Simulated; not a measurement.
Reaction (formal exchange of groups at a B–C bond): `CB([SiH3])Br` + `BF` → `FBB([SiH3])Br` + CH₄

Calculated with an electronic-structure code (gas phase, PBE0-D4/def2-TZVP geometries, no zero-point term in ΔE). CCSD(T)/CBS adds triple-zeta CCSD(T) − MP2 to the extrapolated MP2 energy (def2 sets, frozen cores). This one scheme is used for every species. Functionals use def2-TZVPP. For Br outer-core shells are correlated without core-valence functions, which leaves a few kJ/mol of doubt a bond. Scalar relativity is left out up to krypton. Each species was taken in one conformer, which may not be the lowest.

```
        species  B97M-V energy (Eh)
 `CB([SiH3])Br`         -2929.74831
           `BF`          -125.94960
`FBB([SiH3])Br`         -3015.16129
            CH₄           -40.53068
```

Question: Work out ΔE.

Answer: ΔE = (-3015.16129) + (-40.53068) − (-2929.74831) − (-125.94960) = 0.00594 Eh = +15.6 kJ/mol. CCSD(T)/CBS gives +22.5 kJ/mol.

Largest T1 diagnostic among the species: 0.013.

From BLYP to BHLYP (50 % exact exchange), in def2-TZVPP and without D4, ΔE moves by +7.8 kJ/mol. Leaving LDA and LC-ωPBE aside and taking each functional with its dispersion term where it has one, the values, not all of them listed here, spread over 10.6 kJ/mol, from PBE-D4 to ωB97M-V. LDA lies +5.4 kJ/mol from PBE without D4.

Wall-clock times of runs on species here (4 to 10 atoms): PBE-D4/def2-TZVPP single point (4 runs), 0.3 to 2.7 s each; B97M-V/def2-TZVPP single point (4 runs), 1 to 12 s each; CCSD(T)/def2-TZVPP single point (4 runs), 0.55 s to 3.5 min each; PBE0-D4/def2-TZVP vibrational analysis (4 runs), 1.7 s to 3 min each. They ran on 2 to 4 threads of AMD EPYC 9R45 (where recorded). Some hosts were shared, and the program was a development build.
